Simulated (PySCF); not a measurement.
## Which determinant of FrBr lies lowest?

Unrestricted PBE0; basis Fr cc-pVTZ-X2C, Br cc-pVTZ-DK; spin-free X2C with a Gaussian nucleus; PySCF 2.14. Outer shells of the fragments: Fr 7s1; Br 3d10 4s2 4p5.

Followed along the bond (rough minima from three points):

```csv
2Ms+1,unpaired,⟨S²⟩ at the start,R at minimum (Å),Te (eV)
1,none,0.00,3.14,0.00
3,"σ ↑, π ↑",2.00,none in the scan,≤ 3.98
```

Solutions found at the starting distance of 3.320 Å, counted from the lowest of them; the search is not exhaustive and high or unbound solutions are not listed, so other states can lie among these:

```tsv
2Ms+1	unpaired	term	E (eV)	⟨S²⟩	⟨Lz²⟩	μ (D)
1	none	¹Σ⁺	0.00	0.00	0.07	-11.65
3	σ ↑, π ↑	³Π	4.06	2.00	1.08	1.15
1	σ ↑, π ↓	mixed	4.08	1.00	1.08	1.37
3	σ ↑↑	³Σ⁺	4.11	2.00	0.07	1.33
3	π ↑↑	mixed	5.32	2.00	2.09	0.82
3	π ↑↑	mixed	5.37	2.00	2.08	2.59
3	σ ↑, π ↑	³Π	5.45	2.00	1.08	3.76
3	π ↑, δ ↑	mixed	5.63	2.00	5.08	0.63
3	π ↑, δ ↑	mixed	5.64	2.00	5.04	0.65
```

A term symbol is given only where ⟨S²⟩ and ⟨Lz²⟩ are close to those of a pure state; real π, δ and φ orbitals otherwise mix terms. A positive dipole means Fr(−)Br(+).

These are scalar-relativistic numbers at best; spin–orbit coupling would shift them, the dissociation energy most. Counting both spins, an empty level lies below a filled one in some of these solutions, because spin and occupation are held.

Run time: the PySCF run behind this (2 atoms in its input) needed 3.5 min (wall time) on 2 threads of Arm Neoverse V1. The host was shared with other jobs.
